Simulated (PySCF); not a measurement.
Molecule: `CSc1ccc(N)cn1`, C6H8N2S.

Bonds (- single, = double, # triple, : aromatic): C1-S2, S2-C3, C3:C4, C4:C5, C5:C6, C6-N7, C6:C8, C8:N9, N9:C3. C1 carries H10, H11, H12; C4 carries H13; C5 carries H14; N7 carries H15, H16; C8 carries H17.

Frames of a GFN2-xTB Langevin trajectory at 600 K; GIAO PBE0/pcSseg-1 shieldings in PySCF, gas phase, non-relativistic; equivalent atoms averaged within each frame.

Scale: ¹³C (σ = 186.93 ppm) and ¹H (σ = 31.72 ppm) against TMS; ³³S (σ = 503.73 ppm) against CS2; ¹⁵N (σ = 267.73 ppm) against NH3 (reference shieldings calculated alike). The references are static minima.

Problem. How do the shifts (ppm) fluctuate along the trajectory?

Solution. 
```tsv
time (fs)	C3	C6	C8	C5	C4	C1	S2	N9	N7	H17
250	161.3	143.1	141.1	134.9	128.8	14.8	48	331.7	67.5	7.83
425	158.1	149.4	145.2	133.2	132.3	8.8	-9	346.8	65.0	9.52
625	152.0	146.7	138.3	142.2	149.0	20.2	31	314.3	72.8	8.30
800	151.9	136.7	124.4	128.7	123.4	9.1	8	308.1	74.9	7.61
1000	146.7	144.5	147.1	126.8	113.6	15.2	46	343.9	63.1	8.08
mean of frames	154.0	144.1	139.2	133.2	129.4	13.6	25	328.9	68.6	8.27
standard deviation	5.7	4.8	9.0	6.0	13.0	4.8	25	17.3	5.0	0.75
```

5 frames give an uncertainty of the mean of about the standard deviation over 2.2 at best, since frames this close in time may not be independent; classical motion lacks zero-point vibration, and the reference would need the same averaging.

Cost: 5 timed runs behind this (PBE0/pcSseg-1 NMR shielding; inputs of 17 atoms) needed 27 to 37 s of wall time each (median 28 s), on one thread of Intel Xeon Platinum 8488C. The hosts were shared with other jobs.
